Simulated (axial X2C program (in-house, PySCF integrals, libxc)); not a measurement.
**NBkN²⁺: the levels of the configuration f(δφ)3 f(π)0**

Calculated with an in-house all-electron X2C program for linear molecules (integrals from PySCF): two-component X2C with atomic mean-field Coulomb and Gaunt terms, basis N dyall-v2z, Bk dyall-v2z (cores contracted in-house). Orbitals come from Hartree–Fock averaged over the configuration Bk f(δφ)3 f(π)0; CI then distributes these electrons over the f(δφ), f(π) shells of Bk.

N–Bk–N held linear, both bonds 2.001 Å (near the minimum of the configuration average).

Active spinors (ω > 0):

```
shell    ω  ε (eV)                   character
f(δφ)  5/2  -19.05                   100% Bk f
f(δφ)  7/2  -17.03                   100% Bk f
f(δφ)  5/2  -16.19                   100% Bk f
f(δφ)  3/2  -15.94                    96% Bk f
 f(π)  1/2   -0.62  80% Bk f, 14% N p, 5% Bk p
 f(π)  3/2   -0.55  78% Bk f, 15% N p, 6% Bk p
```

Lowest levels of this model:

```json
{"Ω": "7/2", "energy (cm⁻¹)": "0", "g∥": "9.09", "configuration": "100% f(δφ)3"}
{"Ω": "5/2", "energy (cm⁻¹)": "227", "g∥": "6.03", "configuration": "100% f(δφ)3"}
{"Ω": "3/2", "energy (cm⁻¹)": "1034", "g∥": "3.44", "configuration": "100% f(δφ)3"}
{"Ω": "7/2", "energy (cm⁻¹)": "14332", "g∥": "8.36", "configuration": "100% f(δφ)3"}
{"Ω": "17/2", "energy (cm⁻¹)": "15245", "g∥": "18.00", "configuration": "100% f(δφ)3"}
{"Ω": "5/2", "energy (cm⁻¹)": "15746", "g∥": "6.30", "configuration": "100% f(δφ)3"}
{"Ω": "3/2", "energy (cm⁻¹)": "17016", "g∥": "1.98", "configuration": "100% f(δφ)3"}
{"Ω": "5/2", "energy (cm⁻¹)": "17749", "g∥": "5.22", "configuration": "100% f(δφ)3"}
{"Ω": "15/2", "energy (cm⁻¹)": "18511", "g∥": "15.80", "configuration": "100% f(δφ)3"}
{"Ω": "1/2", "energy (cm⁻¹)": "18518", "g∥": "0.45", "configuration": "100% f(δφ)3"}
{"Ω": "7/2", "energy (cm⁻¹)": "19598", "g∥": "6.69", "configuration": "100% f(δφ)3"}
{"Ω": "9/2", "energy (cm⁻¹)": "22094", "g∥": "8.87", "configuration": "100% f(δφ)3"}
{"Ω": "3/2", "energy (cm⁻¹)": "23212", "g∥": "5.22", "configuration": "100% f(δφ)3"}
{"Ω": "13/2", "energy (cm⁻¹)": "25408", "g∥": "13.47", "configuration": "100% f(δφ)3"}
{"Ω": "5/2", "energy (cm⁻¹)": "26791", "g∥": "4.40", "configuration": "100% f(δφ)3"}
```

g∥ is the magnitude of 2⟨Lz + ge Sz⟩ for the +Ω component.

Task: From Ω and g∥ of the lowest level, whose 2⟨Lz + ge Sz⟩ is positive, find ⟨Sz⟩ and ⟨Lz⟩ (ge = 2.0023).

Result: Ω = ⟨Lz⟩ + ⟨Sz⟩ = 7/2 and ⟨Lz⟩ + ge⟨Sz⟩ = 4.545, so ⟨Sz⟩ = 1.04 and ⟨Lz⟩ = 2.46.

Occupations of the active spinors in the lowest level by ω, shell by shell in order of energy: -7/2: 0.00; -5/2: 0.99 0.01; -3/2: 0.00 0.00; -1/2: 0.00; 1/2: 0.00; 3/2: 0.00 0.00; 5/2: 0.67 0.33; 7/2: 1.00. The leading determinant has weight 0.67 among 16.

This point took 2.1 s on 1 thread of Arm Neoverse V2, with other jobs on the host.

Dynamic correlation is missing, so gaps between terms are too wide and other configurations may lie lower; the lowest level listed is that of this model, not necessarily the ground state. At most 6 roots were kept for each Ω > 0 (twice that for Ω = 0) within 3.5 eV of the lowest, so higher up levels can be missing between those listed; levels with Ω > 0 are doubly degenerate and listed once, Ω = 0 levels singly. States that fill the shells left empty in the average are placed too high. The molecule was held linear; bending was not examined.
